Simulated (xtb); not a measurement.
C2H4N, charge +1, singlet, from a rough starting geometry.

Here is a job for xtb.
```
$ xtb mol.xyz --gfn 2 --chrg 1 --opt vtight --json

# file mol.xyz
7

C     -0.00258490     0.01027000    -0.92698796
C     -0.01990045     0.06996459     0.52499982
N      0.02280829    -0.02701991     1.74853183
H      0.03696337     1.02030969    -1.26238780
H      0.88315578    -0.50828235    -1.31277227
H     -0.87964219    -0.49738765    -1.28360492
H     -0.01930156     0.02111569     2.67061100
```

Q: Estimate the total energy at the end of the optimisation that GFN2-xTB (xtb 6.7.1) returns for this input.

A: -8.7457 Eh

Q: What is the computed HOMO-LUMO gap (GFN2-xTB)?

A: 6.11 eV
